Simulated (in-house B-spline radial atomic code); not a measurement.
Inner levels of americium as electrons are removed. A shift is the extra binding of the orbital against the neutral atom ([Rn] 5f7 7s2). The density at the nucleus is averaged over the nuclear charge. Computed with a radial B-spline atomic code at the basis-set limit: Dirac-Hartree-Fock, average of the configuration, finite nuclei.

| ion | configuration | shift of 1s1/2 (eV) | radius of 1s1/2 (bohr) | Σ<r²> (bohr²) |
| --- | --- | --- | --- | --- |
| Am71+ | [Ar] 3d6 | 5410.84 | 0.013013 | 0.31027 |
| Am72+ | [Ar] 3d5 | 5650.09 | 0.013013 | 0.28951 |
| Am73+ | [Ar] 3d4 | 5891.85 | 0.013013 | 0.26922 |
| Am74+ | [Ar] 3d3 | 6136.1 | 0.013013 | 0.24937 |
| Am75+ | [Ar] 3d2 | 6382.86 | 0.013013 | 0.22997 |
| Am76+ | [Ar] 3d1 | 6632.13 | 0.013013 | 0.21099 |
| Am77+ | [Ne] 3s2 3p6 | 6883.91 | 0.013013 | 0.19242 |
| Am78+ | [Ne] 3s2 3p5 | ? | ? | ? |
| Am79+ | [Ne] 3s2 3p4 | 7434.48 | 0.01301 | 0.14854 |
| Am80+ | [Ne] 3s2 3p3 | 7713.08 | 0.013008 | 0.1271 |
| Am81+ | [Ne] 3s2 3p2 | 7993.89 | 0.013007 | 0.10598 |
| Am82+ | [Ne] 3s2 3p1 | 8276.92 | 0.013005 | 0.085176 |
| Am83+ | [Ne] 3s2 | 8562.18 | 0.013003 | 0.064686 |
| Am84+ | [Ne] 3s1 | 8844.64 | 0.013002 | 0.044967 |
| Am85+ | [He] 2s2 2p6 | 9129.03 | 0.013001 | 0.025497 |
| Am86+ | [He] 2s2 2p5 | 9794.23 | 0.012994 | 0.022246 |
| Am87+ | [He] 2s2 2p4 | ? | ? | ? |
| Am88+ | [He] 2s2 2p3 | 11141.7 | 0.012979 | 0.015946 |
| Am89+ | [He] 2s2 2p2 | 11824 | 0.012972 | 0.012895 |
| Am90+ | [He] 2s2 2p1 | ? | ? | ? |
| Am91+ | [He] 2s2 | 13205.6 | 0.012956 | 0.0069808 |
| Am92+ | [He] 2s1 | 13859.6 | 0.012955 | 0.0037029 |
| Am93+ | 1s2 | 14517.8 | 0.012949 | 0.0004725 |
| Am94+ | 1s1 | 16543.2 | 0.012881 | 0.0002337 |

Q: Fill in the row of Am78+.

A: shift of 1s1/2 (eV): 7158.09; radius of 1s1/2 (bohr): 0.013012; Σ<r²> (bohr²): 0.17032.

Q: Fill in the row of Am87+.

A: shift of 1s1/2 (eV): 10465.1; radius of 1s1/2 (bohr): 0.012987; Σ<r²> (bohr²): 0.019063.

Q: Fill in the row of Am90+.

A: shift of 1s1/2 (eV): 12511.9; radius of 1s1/2 (bohr): 0.012964; Σ<r²> (bohr²): 0.0099067.

Timing: 25 timed runs behind this took 0.1 to 2.2 s of wall time each (median 0.41 s), on one thread (processor not recorded).
